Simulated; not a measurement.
Neutral lawrencium, 103 electrons, occupied as [Rn] 5f14 7s2 7p1. All-electron calculation, scalar-relativistic Kohn-Sham, BLYP, spin-unpolarised, spherical densities, point nucleus. Program: a radial shooting solver on a logarithmic mesh with Libxc functionals.

X-ray form factor f0, the Fourier transform of the density (f0(0) = 103):

| sin(theta)/lambda (1/angstrom) | f0 (electrons) |
|---|---|
| 0.05 | 101.277 |
| 0.1 | 97.516 |
| 0.15 | 93.109 |
| 0.2 | 88.425 |
| 0.25 | 83.622 |
| 0.3 | 78.863 |
| 0.4 | 70.040 |
| 0.5 | 62.580 |
| 0.6 | 56.456 |
| 0.8 | 47.172 |
| 1 | 40.464 |
| 1.25 | 34.188 |
| 1.5 | 29.183 |
| 2 | 21.381 |

The run behind this took 0.27 s of wall time on one thread (processor not recorded).
